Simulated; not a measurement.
`Cc1cc(-c2sc(C(F)(F)F)cc2C)sc1-c1cc(C)c(-c2cc(C)c(C(F)(F)F)s2)s1`. Total charge 0; singlet. Geometry PBE-D4/def2-SVP; atoms count from 1.

Cartesian coordinates in Å:
```
C -1.6999 -3.5801 1.2143
C -0.4308 -3.0014 0.6584
C 0.7562 -3.7567 0.4817
C 1.8431 -3.0415 -0.0265
C 3.1722 -3.5326 -0.3069
S 3.5230 -5.2178 0.0316
C 5.1537 -5.0450 -0.5326
C 6.1046 -6.1997 -0.5084
F 6.3906 -6.6013 0.7564
F 7.2725 -5.8681 -1.1045
F 5.6014 -7.2829 -1.1517
C 5.4120 -3.7559 -0.9573
C 4.2963 -2.8768 -0.8380
C 4.3410 -1.4309 -1.2412
S 1.3699 -1.3787 -0.3096
C -0.2579 -1.6598 0.2728
C -1.1964 -0.5647 0.2986
C -2.5913 -0.5771 0.3643
C -3.1965 0.7091 0.3458
C -4.6830 0.9158 0.3965
C -2.2470 1.7411 0.2614
C -2.4122 3.1738 0.1970
C -1.4095 4.1405 0.0647
C -1.8809 5.4794 0.0292
C -1.0031 6.6926 -0.1053
C -3.2694 5.5237 0.1399
C -4.1332 6.7421 0.1182
F -5.4355 6.4303 0.3203
F -3.7714 7.6369 1.0752
F -4.0536 7.4038 -1.0683
S -3.9809 3.9483 0.2813
S -0.6194 1.0879 0.2349
H -1.5090 -4.5615 1.6892
H -2.1549 -2.9115 1.9731
H -2.4616 -3.7400 0.4211
H 0.8224 -4.8251 0.7347
H 6.3897 -3.4485 -1.3520
H 4.1375 -0.7552 -0.3834
H 3.5862 -1.1945 -2.0209
H 5.3370 -1.1692 -1.6464
H -3.1814 -1.5007 0.3870
H -5.0550 1.4662 -0.4938
H -4.9882 1.5057 1.2870
H -5.2130 -0.0548 0.4391
H -0.3441 3.8789 -0.0100
H -1.3336 7.3327 -0.9476
H 0.0507 6.4047 -0.2783
H -1.0469 7.3187 0.8088
```

Single mean-field runs in def2-SVP are fitted with def2-universal-jkfit.

Q: Estimate the Mulliken populations of the heavy atoms from the PBE0/def2-SVP orbitals of the program.

A: 
```csv
atom,charge (e)
C1,0.01
C2,-0.09
C3,-0.05
C4,-0.09
C5,-0.09
S6,0.17
C7,-0.29
C8,0.66
F9,-0.19
F10,-0.19
F11,-0.19
C12,0.01
C13,-0.13
C14,0.01
S15,0.12
C16,-0.09
C17,-0.09
C18,-0.03
C19,-0.12
C20,0.01
C21,-0.08
C22,-0.10
C23,-0.04
C24,-0.08
C25,0.03
C26,-0.32
C27,0.65
F28,-0.19
F29,-0.19
F30,-0.19
S31,0.16
S32,0.13
```
Mulliken values and Mayer orders depend strongly on the basis.

Q: And the Mayer bond orders between bonded heavy atoms (over 0.3)?

A: C1–C2 1.09 (1.50 Å); C2–C3 1.32 (1.42 Å); C2–C16 1.48 (1.41 Å); C3–C4 1.45 (1.40 Å); C4–C5 1.17 (1.44 Å); C4–S15 1.12 (1.75 Å); C5–S6 1.15 (1.75 Å); C5–C13 1.48 (1.41 Å); S6–C7 1.13 (1.73 Å); C7–C8 0.97 (1.50 Å); C7–C12 1.55 (1.38 Å); C8–F9 1.13 (1.36 Å); C8–F10 1.12 (1.35 Å); C8–F11 1.12 (1.36 Å); C12–C13 1.28 (1.43 Å); C13–C14 1.09 (1.50 Å); S15–C16 1.11 (1.75 Å); C16–C17 1.15 (1.44 Å); C17–C18 1.47 (1.40 Å); C17–S32 1.12 (1.75 Å); C18–C19 1.29 (1.42 Å); C19–C20 1.09 (1.50 Å); C19–C21 1.48 (1.40 Å); C21–C22 1.18 (1.44 Å); C21–S32 1.12 (1.75 Å); C22–C23 1.45 (1.40 Å); C22–S31 1.14 (1.75 Å); C23–C24 1.33 (1.42 Å); C24–C25 1.09 (1.50 Å); C24–C26 1.53 (1.39 Å); C26–C27 0.99 (1.49 Å); C26–S31 1.12 (1.73 Å); C27–F28 1.11 (1.35 Å); C27–F29 1.10 (1.36 Å); C27–F30 1.11 (1.36 Å).
